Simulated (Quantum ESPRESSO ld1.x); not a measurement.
Values are calculated unless marked as measured or tabulated.
In IV, configuration [Ar] 3d10 4s1.5 4p6 4d10 5d0.5 (fractional occupations, a model configuration). Code: ld1.x of Quantum ESPRESSO 7.5. Model: non-relativistic Kohn-Sham, PBEsol, spin-unpolarised, spherical densities, point nucleus; relativity is left out, which matters for an element this heavy.

X-ray form factor f0, the Fourier transform of the density (f0(0) = 46):

| sin(theta)/lambda (1/angstrom) | f0 (electrons) |
|---|---|
| 0.05 | 45.434 |
| 0.1 | 43.927 |
| 0.15 | 41.827 |
| 0.2 | 39.376 |
| 0.25 | 36.739 |
| 0.3 | 34.071 |
| 0.4 | 29.161 |
| 0.5 | 25.250 |
| 0.6 | 22.354 |
| 0.8 | 18.561 |
| 1 | 15.872 |
| 1.25 | 12.888 |
| 1.5 | 10.293 |
| 2 | 6.928 |

Cost: the run behind this took 0.58 s of wall time on one thread (processor not recorded).
